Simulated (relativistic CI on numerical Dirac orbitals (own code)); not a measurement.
# Energy levels of No85+

These numbers are calculated, not measured: Dirac-Coulomb-Breit CI, orbitals from a KLI potential per configuration, model QED (radiative potential, 1s self-energy scaled to tabulated hydrogen-like ionisation energies), unscaled Slater integrals (own radial code, finite nucleus).

Configuration list (outside the closed core [Ne]): 3s²3p⁵, 3s²3p⁴3d, 3s3p⁶, 3s3p⁵3d, 3s3p⁴3d², 3p⁶3d, 3s²3p³3d4p, 3s²3p⁴4s, 3s²3p⁴4p, 3s3p⁴3d4s, 3p⁶4s, 3s²3p⁴4d, 3s²3p³3d4s, 3s²3p²3d²4s, 3s3p³3d²4s, 3s²3p²3d4s², 3s²3p²3d4s4p, 3s²3p²3d4s4d. Double excitations out of closed p, d and f shells are left out; levels of such configurations are missing from the list, as are those of other unlisted configurations, and high levels can miss mixing partners.

The lowest level is 3s²3p⁵ ²P°3/2, with 100 % of that term; Hund's rules for 3s²3p⁵ give ²P° with J = 3/2, in agreement.

```
No.  Configuration  Term    J  E (10³ cm⁻¹)    %  Next component (%)  Landé g  Lifetime (s)
  1         3s²3p⁵   ²P°  3/2           0.0  100                        1.306              
  2       3s²3p⁴3d    ²D  3/2        2860.8   34               33 ⁴D    1.161      1.51e-10
  3       3s²3p⁴3d    ⁴D  5/2        2945.8   32               28 ²F    1.127      4.95e-11
  4       3s²3p⁴3d    ⁴P  1/2        2956.8   53               24 ²P    1.789      1.64e-11
  5       3s²3p⁴3d    ²F  7/2        2958.8   38               30 ²G    1.080      3.15e-02
  6       3s²3p⁴3d    ²D  3/2        3229.5   66               18 ⁴F    0.809      9.49e-11
  7       3s²3p⁴3d    ²F  7/2        5676.0   49               41 ⁴D    1.230      4.51e-09
  8       3s²3p⁴3d    ⁴F  9/2        5694.4   67               33 ²G    1.234      4.59e-09
  9       3s²3p⁴3d    ²P  1/2        5818.7   64               21 ²S    1.059      1.20e-12
 10       3s²3p⁴3d    ²D  5/2        6063.9   55               22 ⁴P    1.191      3.41e-11
 11       3s²3p⁴3d    ²P  3/2        6155.3   45               33 ²D    1.192      3.21e-13
 12       3s²3p⁴3d    ²D  5/2        6209.9   65               19 ⁴D    1.188      2.40e-13
 13         3s²3p⁵   ²P°  1/2       14117.9  100                        0.625      7.87e-12
 14          3s3p⁶    ²S  1/2       16661.8   56      15 3s²3p⁴3d ⁴D    1.534      6.45e-14
 15       3s²3p⁴3d    ⁴D  1/2       16859.2   65         15 3s3p⁶ ²S    0.570      2.01e-13
 16       3s²3p⁴3d    ⁴F  3/2       16953.9   37               29 ⁴D    0.876      1.18e-11
 17       3s²3p⁴3d    ⁴F  5/2       17027.1   51               37 ²F    0.959      6.35e-13
 18       3s²3p⁴3d    ²G  7/2       17031.8   60               25 ²F    0.980      3.62e-11
 19       3s²3p⁴3d    ²D  5/2       17450.0   41               32 ²F    1.099      1.82e-14
 20       3s²3p⁴3d    ²P  3/2       17501.9   34               34 ²D    1.181      1.74e-14
 21       3s²3p⁴3d    ²P  1/2       17670.8   31         27 3s3p⁶ ²S    1.703      7.22e-15
 22        3s3p⁵3d   ⁴P°  1/2       19615.2   87              10 ⁴D°    2.300      2.17e-14
 23       3s²3p⁴3d    ⁴D  7/2       19693.4   47               37 ⁴F    1.287      1.95e-11
 24        3s3p⁵3d   ⁴P°  3/2       19752.3   46              40 ⁴D°    1.361      2.16e-14
 25       3s²3p⁴3d    ²P  3/2       19807.7   50               21 ⁴P    1.288      1.69e-11
 26        3s3p⁵3d   ⁴D°  5/2       19820.6   40              28 ⁴F°    1.187      2.08e-14
 27        3s3p⁵3d   ²F°  7/2       19820.9   49              44 ⁴F°    1.176      2.17e-14
 28       3s²3p⁴3d    ²G  9/2       19839.5   67               33 ⁴F    1.156      3.59e-11
 29       3s²3p⁴3d    ²F  5/2       19855.5   45               17 ²D    1.102      2.06e-11
 30       3s²3p⁴3d    ²D  5/2       19931.1   50               34 ⁴P    1.263      2.32e-11
```

Energies count from the lowest computed level; ° marks odd parity; lifetimes are radiative, by E1, M1, E2, M2, E3 decay to levels of this space only.

The mean weight of the leading LS term, summed over parents, in these 30 levels is 54 %, and that of the leading jj configuration (from the same eigenvectors) 97 %, so jj coupling describes them better and the LS labels are nominal.

At this charge energies of transitions that change n are usually good to better than 1 %, and those within a shell (Δn = 0) to a few per cent.

LS names give the leading component of a level, which can be under half, so a name can repeat, a term be missing and a line seem to break the LS rules.

The run behind this took 2.2 s (wall time) on one thread of Intel Xeon Platinum 8488C (Sapphire Rapids). The host was shared, so the time is rough.
